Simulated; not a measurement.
Results of a calculation; reference values are marked as such.
Species: Cd+. Configuration: [Kr] 4d10 5s1 (the NIST ground configuration). Level of theory: scalar-relativistic Kohn-Sham, exchange-only B88, spin-polarised, spherical densities, finite nucleus; open shells are filled with parallel spins first (spin-orbit coupling, left out, can overturn this in heavy ions); Fermi nuclear charge, rms radius 4.6087 fm (a radial shooting solver on a logarithmic mesh with Libxc functionals).

Unscreened Slater integrals over Kohn-Sham orbitals (cm^-1). They are taken over the spin-up orbitals. Empty in this configuration: 5p.

\begin{tabular}{lr}
integral & value \\ \hline
F0(5s,5s) & 74082 \\
F0(5s,4d) & 90850 \\
G2(5s,4d) & 14560 \\
F0(5s,4p) & 93939 \\
G1(5s,4p) & 5370.3 \\
F0(5s,4s) & 94630 \\
G0(5s,4s) & 3511.8 \\
F0(5s,5p) & 63757 \\
G1(5s,5p) & 40182 \\
F0(4d,4d) & 155520 \\
F2(4d,4d) & 76310 \\
F4(4d,4d) & 49569 \\
F0(4d,4p) & 175950 \\
F2(4d,4p) & 85793 \\
G1(4d,4p) & 107860 \\
G3(4d,4p) & 65726 \\
F0(4d,4s) & 181460 \\
G2(4d,4s) & 79263 \\
F0(4d,5p) & 72441 \\
F2(4d,5p) & 18219 \\
G1(4d,5p) & 7662.5 \\
G3(4d,5p) & 6110.6 \\
F0(4p,4p) & 205640 \\
F2(4p,4p) & 107560 \\
F0(4p,4s) & 214340 \\
G1(4p,4s) & 145290 \\
F0(4p,5p) & 74002 \\
F2(4p,5p) & 12927 \\
G0(4p,5p) & 2312.2 \\
G2(4p,5p) & 2882.3 \\
F0(4s,4s) & 224370 \\
F0(4s,5p) & 74377 \\
G1(4s,5p) & 3132.9 \\
F0(5p,5p) & 57149 \\
F2(5p,5p) & 30332 \\
\end{tabular}

Time and hardware: the run behind this took 0.33 s of wall time on one thread (processor not recorded).
